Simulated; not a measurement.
Fractional charge and spin in the 6p shell of astatine: the spin-up occupation runs from 1 to 2 and the spin-down occupation from 0 to 1; the fullest corner is At2+, [Hg] 6p(up 2, down 1). Calculated with a radial shooting solver on a logarithmic mesh with Libxc functionals: scalar-relativistic Kohn-Sham, BLYP, spin-polarised, spherical densities, finite nucleus; Fermi nuclear charge, rms radius of each element as measured or else 0.836 A^(1/3) + 0.57 fm. Energy (eV) minus the two flat planes that join the four corners (they meet along the diagonal where the two added fractions sum to one electron); zero is where a piecewise linear energy would lie.

| down \ up | 1 | 1.25 | 1.5 | 1.75 | 2 |
|---|---|---|---|---|---|
| 0 | 0.000 | -0.904 | -1.202 | -0.898 | 0.000 |
| 0.25 | -0.882 | -1.140 | -0.800 | 0.131 | -0.833 |
| 0.5 | -1.172 | -0.790 | 0.179 | -0.751 | -1.105 |
| 0.75 | -0.876 | 0.137 | -0.753 | -1.072 | -0.824 |
| 1 | 0.000 | -0.846 | -1.124 | -0.839 | 0.000 |

Corners above the fullest one (they belong to At3+ and the next ion): (up 2, down 0) 26.973 eV, (up 1, down 1) 27.714 eV, (up 1, down 0) 64.615 eV. With half an added electron in each spin the energy lies 0.179 eV from the planes, and with half an added electron in spin up alone -1.202 eV. The planes are only a guide here: the flat-plane condition holds for ground states with one frontier orbital, while this shell is degenerate and averaged over m.

Timing: 25 timed runs behind this needed 0.37 to 0.41 s of wall time each (median 0.39 s), on one thread (processor not recorded).
